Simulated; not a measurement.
# Four-centre ligand exchange

Start structure (CH4BCl3, closed shell), relaxed at PBE0-D4/def2-TZVP:

| atom | x (Å) | y (Å) | z (Å) |
| --- | --- | --- | --- |
| B1 | -0.7866 | -0.4665 | 0.1313 |
| C2 | -0.6850 | 1.0385 | -0.2154 |
| Cl3 | -0.3911 | -1.6920 | -1.0751 |
| Cl4 | -1.2416 | -1.0306 | 1.7182 |
| H5 | 2.0875 | -1.4159 | -0.1752 |
| Cl6 | 2.8715 | -0.6722 | 0.5163 |
| H7 | -0.9571 | 1.2434 | -1.2524 |
| H8 | 0.3691 | 1.3264 | -0.1053 |
| H9 | -1.2666 | 1.6688 | 0.4575 |

The step: CH₃BCl₂ ([CH3][B]([Cl])[Cl]) + HCl → BCl₃ ([Cl][B]([Cl])[Cl]) + CH₄; bonds formed: B1–Cl6, C2–H5; bonds broken: B1–C2, H5–Cl6. Computed with an electronic-structure code (basis: def2-TZVPP and def2-QZVPP); correlated methods freeze the cores. Extrapolation: Hartree–Fock as exp(−7.88 √X), correlation as X^−2.97. Energies below are by CCSD(T) at an estimated basis limit (MP2 extrapolated from triple and quadruple zeta, plus CCSD(T) − MP2 in triple zeta).

Problem. What are the electronic barrier and the energy of the step, from the start structure to the end structure? (To be estimated.)

Solution. Computed: Barrier 34.87 kcal/mol; step energy -14.66 kcal/mol (downhill); reverse barrier, their difference, 49.53 kcal/mol. Barrier and step energy count from the start structure, the reverse barrier from the end structure.

The saddle point: One imaginary mode of 973i cm⁻¹.
```json
{"pair": "B1–Cl6", "start (Å)": "3.68", "saddle (Å)": "2.11", "end (Å)": "1.74"}
{"pair": "C2–H5", "start (Å)": "3.70", "saddle (Å)": "1.40", "end (Å)": "1.09"}
{"pair": "B1–C2", "start (Å)": "1.55", "saddle (Å)": "1.72", "end (Å)": "3.69"}
{"pair": "H5–Cl6", "start (Å)": "1.28", "saddle (Å)": "1.55", "end (Å)": "3.27"}
```

Zero-point energy (harmonic, PBE0-D4): ZPE is 31.91 kcal/mol at the start and 31.36 kcal/mol at the saddle, so the barrier goes from 34.87 to 34.33 kcal/mol.

T1 diagnostic: at most 0.011. The end structure is not quite a true minimum (one mode of 48i cm⁻¹).

Hydrogen chloride, the by-product of chloride precursors, can attack films and sites by steps of this kind.

Labels in which every atom is bracketed show which atoms are joined, not bond orders.

For scale, one of the runs: CCSD(T)/def2-TZVPP, 244 basis functions, launched by `dft run in.yaml --threads 4 --pin off --events-out ev --progress --plain --max-ram 9574MiB`. The run took 67 s on 4 CPU threads of an Intel Xeon Platinum 8488C (shared host), with 4.6 GiB of host memory at its peak.
